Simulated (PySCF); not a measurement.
Spectra and structures to be paired. Theory: TDDFT PBE0/def2-SVPD, vertical, gas phase, core orbitals frozen in the response in PySCF. Geometries: GFN2-xTB; one conformer of each isolated species. Triplets are in the Tamm–Dancoff approximation.

A. `Fc1ncsn1`
B. `FC1([SiH3])CCC1`
C. `c1noc(CC)c1`
D. `O=C[C@@H]1CC=NC1`
E. `C(N)(CF)=S`

Lowest singlet levels (six at most, fewer where fewer were computed) with oscillator strengths:

1. 282 nm (f 0.000); 227 nm (f 0.004); 213 nm (f 0.035); 196 nm (f 0.006); 187 nm (f 0.007); 176 nm (f 0.014); T1 3.77 eV
2. 194 nm (f 0.113); 193 nm (f 0.117); 178 nm (f 0.006); 172 nm (f 0.016); 160 nm (f 0.008); 156 nm (f 0.022); T1 4.24 eV
3. 351 nm (f 0.000); 241 nm (f 0.135); 212 nm (f 0.128); 200 nm (f 0.002); 185 nm (f 0.083); 181 nm (f 0.023); T1 3.21 eV
4. 230 nm (f 0.001); 216 nm (f 0.088); 208 nm (f 0.001); 197 nm (f 0.001); 180 nm (f 0.038); 177 nm (f 0.019); T1 3.95 eV
5. 175 nm (f 0.031); 166 nm (f 0.021); 160 nm (f 0.000); 157 nm (f 0.152); 155 nm (f 0.020); 155 nm (f 0.060); T1 6.62 eV

Question: Which spectrum belongs to which structure?

Answer: 1 = D, 2 = C, 3 = E, 4 = A, 5 = B.
- A: S1 at 5.38 eV, HOMO-1→LUMO (100%); Löwdin shares by element: HOMO sulfur 36%, carbon 30%, nitrogen 18% or more (atoms not listed hold the other 17%); LUMO nitrogen 32%, carbon 31% or more, sulfur 24%; HOMO -8.25 and LUMO -1.77 eV; point group Cs.
- B: S1 at 7.09 eV, HOMO→LUMO (96%); Löwdin shares by element: HOMO carbon 35% or more, fluorine 17%, silicon 17% (atoms not listed hold the other 32%); LUMO silicon 36%, hydrogen 27% or more (atoms not listed hold the other 37%); HOMO -7.87 and LUMO 0.38 eV; point group Cs, 1 of its 6 listed states under f = 0.0005.
- C: S1 at 6.39 eV, HOMO-1→LUMO (50%), HOMO→LUMO (46%); Löwdin shares by element: HOMO carbon 56% or more, nitrogen 26% (atoms not listed hold the other 18%); LUMO carbon 36% or more, nitrogen 21%, oxygen 16% (atoms not listed hold the other 27%); HOMO -7.40 and LUMO -0.32 eV.
- D: S1 at 4.40 eV, HOMO→LUMO (54%), HOMO-1→LUMO (43%); Löwdin shares by element: HOMO nitrogen 36%, oxygen 26%, carbon 16% or more (atoms not listed hold the other 22%); LUMO carbon 46% or more, oxygen 34%, hydrogen 6% or more; HOMO -7.54 and LUMO -0.96 eV.
- E: S1 at 3.54 eV, HOMO→LUMO (100%); S1 has the pattern of n→π* at C=S; HOMO -6.51 and LUMO -1.26 eV; point group Cs, 1 of its 6 listed states under f = 0.0005.

Without π bonds the low states may be Rydberg-like; a valence basis with one diffuse set may place them up to an eV too high.

Timing: 5 timed runs behind this (TDDFT PBE0/def2-SVPD; inputs of 7 to 15 atoms) needed 12 to 53 s of wall time each (median 22 s), on one thread of various Arm Neoverse processors (where recorded). Some hosts were shared with other jobs.
